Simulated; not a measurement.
**Molecular dynamics of C₃H₁₀ClGa**

The input (input.yaml):

```yaml
crystal:
  periodic: [false, false, false]
  atoms:
    - { symbol: Ga, position_ang: [0.097654, 0.287601, -0.201861] }
    - { symbol: H, position_ang: [0.040478, -0.285469, 1.430494] }
    - { symbol: C, position_ang: [1.949883, 0.274352, -0.8874] }
    - { symbol: H, position_ang: [2.226842, -0.731069, -1.214819] }
    - { symbol: H, position_ang: [2.054429, 0.945291, -1.742568] }
    - { symbol: H, position_ang: [2.652862, 0.587778, -0.115139] }
    - { symbol: C, position_ang: [-1.687199, 0.209051, -1.06952] }
    - { symbol: H, position_ang: [-2.330987, -0.433227, -0.462532] }
    - { symbol: H, position_ang: [-2.120651, 1.210875, -1.001164] }
    - { symbol: C, position_ang: [-1.685187, -0.266918, -2.527256] }
    - { symbol: H, position_ang: [-2.694279, -0.270527, -2.946255] }
    - { symbol: H, position_ang: [-1.074192, 0.376702, -3.16469] }
    - { symbol: H, position_ang: [-1.293657, -1.28262, -2.624936] }
    - { symbol: Cl, position_ang: [-0.02186, 2.278427, 1.525187] }
    - { symbol: H, position_ang: [0.007366, 0.770754, 1.705956] }
basis:
  gaussian: { orbitals: def2-SVP }
hamiltonian:
  xc: hf
md:
  timestep: 0.5
  n_steps: 200
  ensemble: nve
  temperature: 300.0
  initial_velocities: maxwell_boltzmann
  seed: 7800
```

Run as:

```bash
$ dft run input.yaml --threads 4 --pin off --max-ram 5120MiB --backend cpu --events-out ev --progress --plain --runs-dir out
```

It starts at the highest image of a converged band. Of that band: Neighbouring images differ by up to 1.4 eV, so the band resolves the path poorly. A vibrational analysis at the climbing image gives one clearly imaginary mode, 1403i cm⁻¹, and a faint second one (29i cm⁻¹) that may be numerical noise or a soft torsion: probably a first-order saddle point.

Output, in part (one step line in 4, the closing report, with atoms numbered from 0):

```
md step     0: t =     0.00 fs  T =   300.0 K  F+E_penalty+E_count = -68073.74228386 eV  E_kin = 0.504114 eV  conserved = -68073.23816987 eV  (33 SCF iters)
md step     4: t =     2.00 fs  T =   193.9 K  F+E_penalty+E_count = -68073.56091714 eV  E_kin = 0.325845 eV  conserved = -68073.23507231 eV  (35 SCF iters)
md step     8: t =     4.00 fs  T =   162.3 K  F+E_penalty+E_count = -68073.50862101 eV  E_kin = 0.272699 eV  conserved = -68073.23592187 eV  (34 SCF iters)
md step    12: t =     6.00 fs  T =   169.2 K  F+E_penalty+E_count = -68073.52050003 eV  E_kin = 0.284338 eV  conserved = -68073.23616241 eV  (35 SCF iters)
md step    16: t =     8.00 fs  T =   203.1 K  F+E_penalty+E_count = -68073.57605154 eV  E_kin = 0.341215 eV  conserved = -68073.23483620 eV  (34 SCF iters)
md step    20: t =    10.00 fs  T =   387.5 K  F+E_penalty+E_count = -68073.88825141 eV  E_kin = 0.651082 eV  conserved = -68073.23716897 eV  (32 SCF iters)
md step    24: t =    12.00 fs  T =   505.3 K  F+E_penalty+E_count = -68074.08613798 eV  E_kin = 0.849115 eV  conserved = -68073.23702260 eV  (33 SCF iters)
md step    28: t =    14.00 fs  T =   584.3 K  F+E_penalty+E_count = -68074.21769307 eV  E_kin = 0.981929 eV  conserved = -68073.23576381 eV  (35 SCF iters)
md step    32: t =    16.00 fs  T =   710.6 K  F+E_penalty+E_count = -68074.43223550 eV  E_kin = 1.194133 eV  conserved = -68073.23810284 eV  (32 SCF iters)
md step    36: t =    18.00 fs  T =   684.8 K  F+E_penalty+E_count = -68074.38449394 eV  E_kin = 1.150702 eV  conserved = -68073.23379197 eV  (35 SCF iters)
md step    40: t =    20.00 fs  T =   852.1 K  F+E_penalty+E_count = -68074.67129837 eV  E_kin = 1.431858 eV  conserved = -68073.23944002 eV  (35 SCF iters)
md step    44: t =    22.00 fs  T =   837.2 K  F+E_penalty+E_count = -68074.64196208 eV  E_kin = 1.406748 eV  conserved = -68073.23521424 eV  (33 SCF iters)
md step    48: t =    24.00 fs  T =   899.6 K  F+E_penalty+E_count = -68074.74925065 eV  E_kin = 1.511698 eV  conserved = -68073.23755227 eV  (34 SCF iters)
md step    52: t =    26.00 fs  T =   946.0 K  F+E_penalty+E_count = -68074.82557876 eV  E_kin = 1.589675 eV  conserved = -68073.23590337 eV  (33 SCF iters)
md step    56: t =    28.00 fs  T =   959.8 K  F+E_penalty+E_count = -68074.84897808 eV  E_kin = 1.612912 eV  conserved = -68073.23606642 eV  (33 SCF iters)
md step    60: t =    30.00 fs  T =  1047.8 K  F+E_penalty+E_count = -68074.99690749 eV  E_kin = 1.760707 eV  conserved = -68073.23620056 eV  (33 SCF iters)
md step    64: t =    32.00 fs  T =  1142.8 K  F+E_penalty+E_count = -68075.15870267 eV  E_kin = 1.920416 eV  conserved = -68073.23828643 eV  (33 SCF iters)
md step    68: t =    34.00 fs  T =  1138.6 K  F+E_penalty+E_count = -68075.14996425 eV  E_kin = 1.913256 eV  conserved = -68073.23670823 eV  (34 SCF iters)
md step    72: t =    36.00 fs  T =  1168.3 K  F+E_penalty+E_count = -68075.20018284 eV  E_kin = 1.963213 eV  conserved = -68073.23697000 eV  (33 SCF iters)
md step    76: t =    38.00 fs  T =  1119.9 K  F+E_penalty+E_count = -68075.11834749 eV  E_kin = 1.881793 eV  conserved = -68073.23655418 eV  (33 SCF iters)
md step    80: t =    40.00 fs  T =  1094.9 K  F+E_penalty+E_count = -68075.07487629 eV  E_kin = 1.839872 eV  conserved = -68073.23500410 eV  (37 SCF iters)
md step    84: t =    42.00 fs  T =  1141.9 K  F+E_penalty+E_count = -68075.15818246 eV  E_kin = 1.918896 eV  conserved = -68073.23928628 eV  (37 SCF iters)
md step    88: t =    44.00 fs  T =  1031.9 K  F+E_penalty+E_count = -68074.96838500 eV  E_kin = 1.734011 eV  conserved = -68073.23437445 eV  (36 SCF iters)
md step    92: t =    46.00 fs  T =  1087.8 K  F+E_penalty+E_count = -68075.06724915 eV  E_kin = 1.827953 eV  conserved = -68073.23929648 eV  (36 SCF iters)
md step    96: t =    48.00 fs  T =   978.2 K  F+E_penalty+E_count = -68074.87899753 eV  E_kin = 1.643707 eV  conserved = -68073.23529082 eV  (32 SCF iters)
md step   100: t =    50.00 fs  T =   930.3 K  F+E_penalty+E_count = -68074.79976261 eV  E_kin = 1.563244 eV  conserved = -68073.23651895 eV  (37 SCF iters)
md step   104: t =    52.00 fs  T =   883.8 K  F+E_penalty+E_count = -68074.72217239 eV  E_kin = 1.485067 eV  conserved = -68073.23710588 eV  (36 SCF iters)
md step   108: t =    54.00 fs  T =   784.2 K  F+E_penalty+E_count = -68074.55359792 eV  E_kin = 1.317692 eV  conserved = -68073.23590634 eV  (36 SCF iters)
md step   112: t =    56.00 fs  T =   809.7 K  F+E_penalty+E_count = -68074.59858352 eV  E_kin = 1.360589 eV  conserved = -68073.23799419 eV  (36 SCF iters)
md step   116: t =    58.00 fs  T =   821.1 K  F+E_penalty+E_count = -68074.61515678 eV  E_kin = 1.379817 eV  conserved = -68073.23533956 eV  (37 SCF iters)
md step   120: t =    60.00 fs  T =   941.0 K  F+E_penalty+E_count = -68074.81795256 eV  E_kin = 1.581263 eV  conserved = -68073.23668982 eV  (37 SCF iters)
md step   124: t =    62.00 fs  T =  1079.1 K  F+E_penalty+E_count = -68075.04954492 eV  E_kin = 1.813325 eV  conserved = -68073.23621966 eV  (36 SCF iters)
md step   128: t =    64.00 fs  T =  1149.1 K  F+E_penalty+E_count = -68075.16889394 eV  E_kin = 1.931005 eV  conserved = -68073.23788846 eV  (33 SCF iters)
md step   132: t =    66.00 fs  T =  1134.8 K  F+E_penalty+E_count = -68075.14264072 eV  E_kin = 1.906933 eV  conserved = -68073.23570781 eV  (33 SCF iters)
md step   136: t =    68.00 fs  T =  1165.4 K  F+E_penalty+E_count = -68075.19691858 eV  E_kin = 1.958379 eV  conserved = -68073.23853974 eV  (33 SCF iters)
md step   140: t =    70.00 fs  T =  1117.3 K  F+E_penalty+E_count = -68075.11267828 eV  E_kin = 1.877518 eV  conserved = -68073.23516009 eV  (33 SCF iters)
md step   144: t =    72.00 fs  T =  1184.9 K  F+E_penalty+E_count = -68075.22851942 eV  E_kin = 1.991155 eV  conserved = -68073.23736417 eV  (34 SCF iters)
md step   148: t =    74.00 fs  T =  1184.1 K  F+E_penalty+E_count = -68075.22583297 eV  E_kin = 1.989700 eV  conserved = -68073.23613308 eV  (34 SCF iters)
md step   152: t =    76.00 fs  T =  1183.0 K  F+E_penalty+E_count = -68075.22472054 eV  E_kin = 1.987917 eV  conserved = -68073.23680362 eV  (33 SCF iters)
md step   156: t =    78.00 fs  T =  1161.1 K  F+E_penalty+E_count = -68075.18947187 eV  E_kin = 1.951045 eV  conserved = -68073.23842643 eV  (33 SCF iters)
md step   160: t =    80.00 fs  T =  1054.9 K  F+E_penalty+E_count = -68075.00748270 eV  E_kin = 1.772586 eV  conserved = -68073.23489707 eV  (35 SCF iters)
md step   164: t =    82.00 fs  T =  1067.9 K  F+E_penalty+E_count = -68075.03281040 eV  E_kin = 1.794450 eV  conserved = -68073.23836075 eV  (34 SCF iters)
md step   168: t =    84.00 fs  T =   978.4 K  F+E_penalty+E_count = -68074.87824765 eV  E_kin = 1.644057 eV  conserved = -68073.23419071 eV  (35 SCF iters)
md step   172: t =    86.00 fs  T =   985.5 K  F+E_penalty+E_count = -68074.89401300 eV  E_kin = 1.655936 eV  conserved = -68073.23807674 eV  (34 SCF iters)
md step   176: t =    88.00 fs  T =   897.8 K  F+E_penalty+E_count = -68074.74403113 eV  E_kin = 1.508573 eV  conserved = -68073.23545796 eV  (35 SCF iters)
md step   180: t =    90.00 fs  T =   870.9 K  F+E_penalty+E_count = -68074.70093182 eV  E_kin = 1.463386 eV  conserved = -68073.23754571 eV  (34 SCF iters)
md step   184: t =    92.00 fs  T =   858.5 K  F+E_penalty+E_count = -68074.67975683 eV  E_kin = 1.442641 eV  conserved = -68073.23711571 eV  (34 SCF iters)
md step   188: t =    94.00 fs  T =   826.9 K  F+E_penalty+E_count = -68074.62520825 eV  E_kin = 1.389513 eV  conserved = -68073.23569542 eV  (35 SCF iters)
md step   192: t =    96.00 fs  T =   859.4 K  F+E_penalty+E_count = -68074.68109288 eV  E_kin = 1.444040 eV  conserved = -68073.23705294 eV  (35 SCF iters)
md step   196: t =    98.00 fs  T =   856.5 K  F+E_penalty+E_count = -68074.67529070 eV  E_kin = 1.439268 eV  conserved = -68073.23602253 eV  (33 SCF iters)
md step   200: t =   100.00 fs  T =   842.2 K  F+E_penalty+E_count = -68074.65312589 eV  E_kin = 1.415171 eV  conserved = -68073.23795536 eV  (35 SCF iters)
Total energy: -68074.65312589 eV, -2501.6973597193 hartree
Atom 0 at     0.142264     0.662127    -0.404957 Å, force    -0.222412     1.371992     2.003424 eV/Å
Atom 1 at    -0.031372    -7.226035     4.692675 Å, force    -0.019333     0.217136     0.090956 eV/Å
Atom 2 at     1.922209    -0.215636    -0.578450 Å, force     0.551810     1.610555    -0.592487 eV/Å
Atom 3 at     1.726934    -1.215768    -0.909009 Å, force     0.040857    -0.841142     0.007775 eV/Å
Atom 4 at     2.652303     0.237107    -1.298035 Å, force    -0.881054    -0.199672     0.475718 eV/Å
Atom 5 at     2.413324    -0.173346     0.390291 Å, force    -0.043643    -0.322971     0.180287 eV/Å
Atom 6 at    -1.659691     0.051617    -0.970041 Å, force     0.346998    -0.437857     1.986149 eV/Å
Atom 7 at    -1.818180    -0.775932    -0.215437 Å, force     0.126374     0.643427    -0.703393 eV/Å
Atom 8 at    -2.456489     0.755159    -0.763422 Å, force     0.013890     0.383558     0.160324 eV/Å
Atom 9 at    -1.768049    -0.464105    -2.355233 Å, force     0.790119    -1.539219    -1.743897 eV/Å
Atom 10 at    -2.721360    -0.978460    -2.504819 Å, force     0.183830    -0.351618     0.003432 eV/Å
Atom 11 at    -1.810930     0.356556    -3.065696 Å, force     0.373019     0.136339    -0.253345 eV/Å
Atom 12 at    -0.900252    -1.173768    -2.654389 Å, force    -1.600094     1.170529     0.407835 eV/Å
Atom 13 at    -0.070522     2.367963     1.494346 Å, force     0.320311    -1.624024    -1.931832 eV/Å
Atom 14 at     0.029293    -7.907634     4.408374 Å, force     0.019328    -0.217030    -0.090946 eV/Å
Dipole moment:     0.068454    -0.696214    -0.846540 e Å
```

All steps were run. The conserved energy stayed within 0.32 meV per atom of its start (net change 0.014 meV per atom), so the integration is sound. The kinetic energy rose, since the run started high on the potential surface and went downhill. It ends in pieces (C3H8ClGa + H2), so much of that is their flight and rotation, not heat. A run of 0.1 ps of so small a system gives no equilibrium averages. The orbitals stay closed-shell, which can raise the energy where a bond breaks towards radicals; this wasn't checked here.

Between its relaxed ends the band would form Ga1–Cl14, H2–H15 and break Ga1–H2, Cl14–H15. These pairs go: Ga1–Cl14 2.64 → 2.56 Å, H2–H15 1.09 → 0.74 Å, Ga1–H2 1.73 → 9.39 Å, Cl14–H15 1.52 → 10.68 Å. In the last frame they stand as after the step (other bonds may differ from the relaxed reactants and products). It ends as C3H8ClGa + H2. Pairs count as bonded within 1.25 times the sum of covalent radii (0.12 Å more for H–H).

Last frame:

```xyz
15
Properties=species:S:1:pos:R:3
Ga 0.142 0.662 -0.405
H -0.031 -7.226 4.693
C 1.922 -0.216 -0.578
H 1.727 -1.216 -0.909
H 2.652 0.237 -1.298
H 2.413 -0.173 0.390
C -1.660 0.052 -0.970
H -1.818 -0.776 -0.215
H -2.457 0.755 -0.763
C -1.768 -0.464 -2.355
H -2.721 -0.979 -2.505
H -1.811 0.357 -3.066
H -0.900 -1.174 -2.654
Cl -0.070 2.368 1.494
H 0.029 -7.908 4.408
```

Run time: 4.6 min on 4 threads of Arm Neoverse V2 (shared host), peak memory 0.42 GiB.
